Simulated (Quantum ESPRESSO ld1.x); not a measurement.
Problem. The mean radii <r> (bohr) of the occupied orbitals of an atom or ion are listed with their occupations. Method: non-relativistic Kohn-Sham, revPBE, spin-unpolarised, spherical densities, point nucleus; computed with ld1.x of Quantum ESPRESSO 7.5.

| orbital | occ. | <r> |
|---|---|---|
| 1s | 2 | 0.01780 |
| 2s | 2 | 0.07474 |
| 2p | 6 | 0.06309 |
| 3s | 2 | 0.1874 |
| 3p | 6 | 0.1781 |
| 3d | 10 | 0.1549 |
| 4s | 2 | 0.4065 |
| 4p | 6 | 0.4080 |
| 4d | 10 | 0.4093 |
| 4f | 14 | 0.4095 |
| 5s | 2 | 0.8805 |
| 5p | 6 | 0.9338 |
| 5d | 10 | 1.104 |
| 6s | 2 | 2.158 |
| 6p | 4 | 2.535 |

Name the element and its charge.

Solution. Z = 85, astatine, charge +1: At+ in [Hg] 6p4. The 1s radius gives Z: for a bare nucleus <r> = 1.5/Z, 0.01765 bohr for Z = 85, and screening makes it slightly larger (0.01780 here). The occupations add up to 84, and the charge is Z minus that.

Timing: the calculation behind this took 0.66 s on one thread (processor not recorded).
